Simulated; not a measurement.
Reactions of C6H14, SMILES `CCCC(C)C`.

Program: an electronic-structure code. Geometries: PBE0-D4/def2-TZVP. ΔE: electronic, gas phase. CBS: MP2 limit from def2 TZ/QZ plus the TZ coupled-cluster correction, frozen cores. This one scheme is used for every species. Functionals use def2-TZVPP. B3LYP here is the variant with VWN-RPA as its local correlation; programs differ in this. Elements past krypton have def2 core potentials. For Ge, Sn outer-core shells are correlated without core-valence functions, which leaves a few kJ/mol of doubt a bond. Scalar relativity is left out up to krypton. Each species was taken in one conformer, which may not be the lowest.

| reaction | CCSD(T)/CBS(def2) (kcal/mol) |
| --- | --- |
| `CCCC(C)C` + `C=C1C=C1O` → `C=C1C=C1OC` + `CCC(C)C` | 10.0 |
| `CCCC(C)C` + `[OH][Sn][SH]` → `CC(C)[O][Sn][SH]` + propane | 6.4 |
| `CCCC(C)C` + `[SiH3][GeH2][Cl]` → `C[CH2][GeH]([SiH3])[Cl]` + `CC(C)C` | ? |
| `CCCC(C)C` + `CCCC` → `CCCCCC(C)C` + ethane | ? |
| `CCCC(C)C` + HCl → `CCCCl` + propane | 4.8 |
| `CCCC(C)C` + `CCC(=O)O` → `CCC(=O)OC` + `CCCCC` | 11.6 |

(1) Fill in the missing values. (Estimate.)

Largest T1 diagnostic: 0.017, for `[OH][Sn][SH]`.

Answers

(1) The calculation gave: `CCCC(C)C` + `[SiH3][GeH2][Cl]` → `C[CH2][GeH]([SiH3])[Cl]` + `CC(C)C`: -9.0 kcal/mol; `CCCC(C)C` + `CCCC` → `CCCCCC(C)C` + ethane: -0.2 kcal/mol.

Wall-clock times of runs on species here: PBE0-D4/def2-TZVP vibrational analysis (11 runs), 1.5 s to 3.4 min each. They ran on 2 to 4 threads of various Arm Neoverse and Intel Xeon processors (where recorded), plus one NVIDIA H100 GPU for one of the runs. Some shared hosts and GPUs; development build.
